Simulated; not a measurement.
Input (RI-MP2/aug-cc-pVTZ):
A basis named .json is the Basis Set Exchange file of that set.

Input:
```yaml
crystal:
  periodic: [false, false, false]
  atoms:
    - {symbol: B, position_ang: [-0.02703457, -0.07509924, 0.56928949]}
    - {symbol: F, position_ang: [1.16465345, -0.50045187, 0.21108337]}
    - {symbol: C, position_ang: [-1.06947433, 0.48527479, -0.44364211]}
    - {symbol: H, position_ang: [-2.09689543, 0.38650503, -0.09670412]}
    - {symbol: H, position_ang: [-0.96345684, 0.02310764, -1.43067193]}
    - {symbol: H, position_ang: [-0.86951002, 1.55830167, -0.55696903]}
basis:
  gaussian:
    orbitals: aug-cc-pVTZ
    fitting: {mean_field: def2-universal-jkfit, correlation: aug-cc-pVTZ-RIFIT.json}
magnetization: {spin_polarized: true, initial_magnetization: 1}
correlation: {method: mp2, electrons: outside_noble_gas}
```

Output:

```
Functional definition: HF
integrals: 0.14 GiB planned
281 factors; integrals over basis functions are off by at most 9.7e-1 eV
456 factors; integrals over basis functions are off by at most 6.4e-1 eV
mean field: 0.46 GiB planned
mean field evaluation 1: about -4454.3347 eV, gradient 2.4e1 eV
mean field evaluation 2: about -4456.6815 eV, gradient 1.2e1 eV
mean field evaluation 4: about -4457.3083 eV, gradient 1.2e0 eV
mean field evaluation 8: about -4457.3327 eV, gradient 2.5e-6 eV
mean field -4457.33267655 eV, -163.8039545746 hartree, gradient 2.5e-6 eV, S^2 0.752929; 0 other end points of the search recorded, 0 dependent functions left out
3 core orbitals not correlated
reference -4457.33267655 eV, -163.8039545746 hartree; 9, 8 occupied and 195, 196 virtual orbitals, 456 factors
second order -13.90125138 eV of doubles, -0.00000000 eV of singles
Total energy: -4471.23392794 eV, -164.3148161404 hartree
```

It need not be the lowest isomer of its formula.
